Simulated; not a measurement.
Bk I, configuration [Rn] 5f9 7s2 (the NIST ground configuration).

Method: scalar-relativistic Kohn-Sham, BLYP, spin-polarised, spherical densities, finite nucleus; open shells are filled with parallel spins first (spin-orbit coupling, left out, can overturn this in heavy ions); Fermi nuclear charge, rms radius 5.82 fm (estimated from 0.836 A^(1/3) + 0.57 fm); computed with a radial shooting solver on a logarithmic mesh with Libxc functionals.

Energy parts (eV):
part                       energy
total                  -872113.29
kinetic                1048830.74
electron-nucleus      -2229022.61
Hartree                 322262.45
exchange-correlation    -14183.87

Orbitals (lengths in bohr, moments of r in powers of bohr; <r^-3> diverges for s and p1/2):
orbital	occ.	eigenvalue (eV)	<r^-3>
1s down	1	-132068.2	-
1s up	1	-132068.2	-
2s up	1	-25208.81	-
2s down	1	-25208.79	-
2p up	3	-20542.59	59700
2p down	3	-20542.58	59700
3s up	1	-6471.571	-
3s down	1	-6470.974	-
3p up	3	-5191.955	14790
3p down	3	-5191.325	14790
3d up	5	-4168.158	1562
3d down	5	-4167.661	1562
4s up	1	-1697.873	-
4s down	1	-1697.487	-
4p up	3	-1280.619	3999
4p down	3	-1280.298	3998
4d up	5	-891.1326	389.0
4d down	5	-890.7749	389.0
4f up	7	-489.8332	88.89
4f down	7	-489.2617	88.88
5s up	1	-385.1985	-
5s down	1	-383.3386	-
5p up	3	-253.0256	1002
5p down	3	-250.6312	1008
5d up	5	-122.2377	80.94
5d down	5	-119.4138	81.56
6s up	1	-55.1137	-
6s down	1	-52.5759	-
6p up	3	-24.2908	151.5
6p down	3	-22.4998	144.1
5f up	7	-4.4346	8.869
7s up	1	-3.9425	-
7s down	1	-3.7227	-
5f down	2	-1.7981	8.481

The highest occupied level is 5f down at -1.798 eV. For comparison, the ionisation energy in NIST's Atomic Spectra Database is 6.198 eV (measured). In exact Kohn-Sham theory the highest level is minus the ionisation energy, but local and semilocal functionals leave it too shallow, through self-interaction and a potential that decays too fast; potentials with the right tail come closer. Summed over all electrons, <r^2> = 92.83 bohr^2, which gives a Langevin (diamagnetic) susceptibility term of -73.5 x 10^-6 cm^3/mol. The spin density at the nucleus is -0.58 e/bohr^3 (1s 0.05, 2s -2.44, 3s -17.92, 4s 17.11, 5s -65.93, 6s 53.83, 7s 14.72).

Cost: the run behind this needed 0.51 s (wall time) on one thread (processor not recorded).
